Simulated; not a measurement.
Reactions of `N[Si](O)(O)F`.

Computed with an electronic-structure code on PBE0-D4/def2-TZVP structures; ΔE is electronic, products minus reactants. CBS: MP2 limit from def2 TZ/QZ plus the TZ coupled-cluster correction, frozen cores. This one scheme is used for every species. Functionals use def2-TZVPP. Elements past krypton have def2 core potentials. For Br, In outer-core shells are correlated without core-valence functions, which leaves a few kJ/mol of doubt a bond. Scalar relativity is left out up to krypton. One conformer a species, not always the lowest.

```csv
reaction,PBE0-D4 (kJ/mol),ωB97X-V (kJ/mol),CCSD(T)/CBS(def2) (kJ/mol)
`N[Si](O)(O)F` + `FC(F)C(F)(F)C(F)F` → `N[Si](O)(F)F` + `OC(F)(C(F)F)C(F)F`,-58,-58,-62
`N[Si](O)(O)F` + `[OH][InH][Br]` → `N[Si](O)(F)Br` + `[OH][InH][OH]`,125,125,124
`N[Si](O)(O)F` + HBr → `N[Si](O)(F)Br` + H₂O,16,23,19
`N[Si](O)(O)F` + H₂O → `N[Si](O)(O)O` + H–F,43,46,45
`N[Si](O)(O)F` + NH₃ → `N[Si](N)(O)F` + H₂O,41,44,42
```

Largest T1 diagnostic: 0.017, for `[OH][InH][OH]`.

Wall-clock times of runs on species here: PBE0-D4/def2-TZVP vibrational analysis (13 runs), 0.8 s to 2.3 min each. They ran on 2 to 5 threads of various AMD EPYC, Arm Neoverse and Intel Xeon processors (where recorded), plus one NVIDIA H100 GPU for 2 of the runs. Some shared hosts and GPUs; development build.
